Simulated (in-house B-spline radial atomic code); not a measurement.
# Mt⁸⁺: [Rn] 5f14 6d1

Level of theory: Dirac-Kohn-Sham B3LYP, spherical fractional occupations, Fermi nucleus of rms radius 6.01962 fm; calculated with a B-spline radial code for spherical atoms.

Z_r = [3n² - l(l+1)]/(2<r>); Z_e = n√(-2ε); the last column is Slater's effective charge. Values are occupation-weighted means over j. An effective charge above Z reflects the relativistic contraction of the inner shells.

```
shell  electrons   ε (eV)  <r> (bohr)     Z_r     Z_e  Slater
   1s          2  -178100     0.01034  145.00  114.41  108.70
   2s          2   -35834     0.04245  141.35  102.64  104.85
   2p          6   -28664     0.04177  119.71   91.80  104.85
   3s          2  -9620.6      0.1121  120.47   79.77   97.75
   3p          6  -7659.4      0.1191  104.95   71.18   97.75
   3d         10  -5940.8       0.112   93.76   62.69   87.85
   4s          2  -2787.2      0.2407   99.71   57.25   81.25
   4p          6  -2138.6      0.2644   86.99   50.15   81.25
   4d         10  -1509.5       0.277   75.80   42.13   69.85
   4f         14  -982.57      0.2644   68.08   33.99   58.45
   5s          2   -782.6      0.4798   78.16   37.92   51.35
   5p          6  -564.68      0.5449   66.98   32.21   51.35
   5d         10  -343.71      0.6262   55.09   25.13   37.85
   6s          2  -220.71      0.9901   54.54   24.17   19.35
   6p          6  -160.19       1.186   44.69   20.59   19.35
   5f         14  -159.13      0.7664   41.10   17.10   26.45
   6d          1   -99.39       1.534   33.24   16.22    9.00
```

The least bound orbital is 6d5/2 at -97.87 eV, and it is also the most diffuse (<r> = 1.558 bohr).

Spin-orbit splittings of the orbital energies (j = l + 1/2 above j = l - 1/2 when positive): 2p 9298 eV, 3p 2237 eV, 3d 395.1 eV, 4p 631.3 eV, 4d 105.1 eV, 4f 30.47 eV, 5p 176.3 eV, 5d 25.5 eV, 6p 37.14 eV, 5f 5.047 eV, 6d 3.806 eV.

For the 1s electron the small component carries 19.2 % of the norm, the zero-frequency Breit interaction raises the level by 948 eV, self-energy by 734.4 eV, and vacuum polarisation lowers it by 244.3 eV.

Caution: exact exchange at fractional occupations of open shells leaves self-interaction of up to several eV.

The calculation behind this took 3 s on one thread (processor not recorded).
